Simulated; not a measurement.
Fe4+, configuration [Ne] 3s2 3p5.5 3d4 4f0.5 (fractional occupations, a model configuration). Method: scalar-relativistic Kohn-Sham, r2SCAN, spin-unpolarised, spherical densities, finite nucleus; meta-GGA in the generalised Kohn-Sham scheme; Fermi nuclear charge, rms radius 3.7377 fm; computed with a radial shooting solver on a logarithmic mesh with Libxc functionals.

Radial electron density D(r) = 4 pi r^2 rho(r):

```
   r/bohr * D(r) (the largest magnitude, 35, reaches the edge; | marks zero)
 0.002935 | *
 0.003362 | *
 0.003883 |  *
 0.004449 |   *
 0.005097 |    *
 0.005886 |     *
 0.006744 |       *
 0.007726 |         *
 0.008852 |           *
  0.01022 |              *
  0.01171 |                  *
  0.01342 |                     *
   0.0155 |                         *
  0.01775 |                              *
  0.02034 |                                  *
  0.02349 |                                       *
  0.02691 |                                          *
  0.03083 |                                              *
  0.03561 |                                                *
   0.0408 |                                                *
  0.04674 |                                                *
  0.05398 |                                             *
  0.06185 |                                           *
  0.07085 |                                        *
  0.08183 |                                      *
  0.09375 |                                     *
   0.1074 |                                       *
    0.124 |                                           *
   0.1421 |                                                *
   0.1628 |                                                    *
   0.1865 |                                                      *
   0.2154 |                                                    *
   0.2468 |                                              *
   0.2828 |                                     *
   0.3266 |                            *
   0.3741 |                      *
   0.4286 |                   *
    0.495 |                    *
   0.5672 |                      *
   0.6498 |                        *
   0.7504 |                       *
   0.8597 |                    *
    0.985 |               *
    1.138 |          *
    1.303 |     *
    1.493 |  *
    1.724 | *
    1.976 |*
    2.263 *
    2.614 *
    2.995 *
    3.431 *
    3.931 *
     4.54 *
    5.201 *
    5.959 *
    6.882 *
    7.884 *
    9.033 *
```

D(r) has 4 maxima, at r = 0.0405, 0.187, 0.676, 3.17 bohr, and minima at 0.0894, 0.446, 2.88 bohr, inside which lie 2.12, 10.67, 21.63 electrons.

The run behind this took 0.12 s (wall time) on one thread (processor not recorded).
